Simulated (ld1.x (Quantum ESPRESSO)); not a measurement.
Mg (Z = 12): TM pseudisation with Wu–Cohen, scalar-relativistic reference atom.

ld1.x (Quantum ESPRESSO) 7.5 input, shortened:

```
&input
   title='Mg', zed=12., rel=1, dft='WC', iswitch=3,
   config='[Ne] 3s1.5 3p0'
 /
 &inputp
   pseudotype=2, tm=.true., lloc=-1, rcloc=0.65,
   nlcc=.true.
 /
2
2S  1  0   2.00   0.00  0.60  0.60  0.0
2P  2  1   6.00   0.00  0.80  0.80  0.0
 &test
   configts(1)='2s2 2p6 3s1.5 3p0'
 /
```

Occupied shells without a wave of their own: 3s. They enter only through the test configuration that unscreens the potential, and ld1.x also counts them in the model core charge.

All-electron outer shells of the reference configuration (Wu–Cohen, scalar-relativistic, ld1.x):

```csv
shell,level (eV),outermost node (bohr),outermost maximum (bohr)
2s,-83.95,0.18,0.55
2p,-50.92,–,0.48
3s,-7.88,0.90,2.47
3p,-4.02,0.95,3.13
```

Estimate the cutoffs (Ry, on a coarse ladder) from which the occupation-weighted sum of valence levels, in a spherical-Bessel basis at the reference potential, stays within 10 and 1 mRy of its value at 400 Ry.

over 300 Ry and over 300 Ry.

Does the potential have ghost states?

No extra level below or beside the all-electron valence levels (s, p, d, f tested).

Tests: 2s2 2p6 3s2 3p0; 2s2 2p6 3s1 3p0; 2s2 2p6 3s0 3p0; 2s2 2p6 3s1 3p1; 2s2 2p6 3s0 3p2; 2s1 2p6 3s2 3p0; 2s2 2p5 3s2 3p0. Which has the largest error in its energy relative to the reference configuration, and how large is it?

2s2 2p6 3s0 3p0, with -770 meV (all-electron minus pseudo) on +19.57 eV.

ld1.x takes every shell without a wave as core, so the model core holds the 3s electrons as well and exchange and correlation see them twice. This cancels in the reference configuration, but the file is broken for other ones, and its errors say nothing about a proper core correction.

The calculation behind this needed 0.82 s of wall time on one thread (processor not recorded).
